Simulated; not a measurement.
Values are calculated unless marked as measured or tabulated.
All-electron atom: Ag V in [Kr] 4d7 (the NIST ground configuration). Level of theory: Dirac Kohn-Sham, Wu-Cohen GGA, spin-unpolarised, spherical densities, finite nucleus; open shells fill j = l - 1/2 first; Fermi nuclear charge, rms radius 4.5454 fm (a radial shooting solver on a logarithmic mesh with Libxc functionals).

Normalised radial functions P(r) = r R(r) (large component), r in bohr:

r	5s1/2
0.003309	0.0535
0.004378	0.0659
0.005839	0.0799
0.007726	0.0938
0.01022	0.1059
0.01353	0.1128
0.01804	0.1094
0.02387	0.0895
0.03158	0.0476
0.04212	-0.0198
0.05574	-0.0998
0.07375	-0.1678
0.09758	-0.1822
0.1301	-0.1006
0.1722	0.0675
0.2278	0.2373
0.3015	0.2654
0.4021	0.0573
0.532	-0.2669
0.7039	-0.4322
0.9314	-0.2253
1.242	0.2806
1.644	0.7087
2.175	0.7854
2.9	0.5307
3.838	0.2175
5.078	0.0489
6.719	0.0052

5s1/2 (empty): eigenvalue -42.867 eV, 4 radial nodes at r = 0.0391, 0.156, 0.423, 1.07 bohr, <r> = 2.18 bohr, 90 % of the charge inside 3.11 bohr.

Timing: the run behind this took 0.13 s on one thread (processor not recorded).
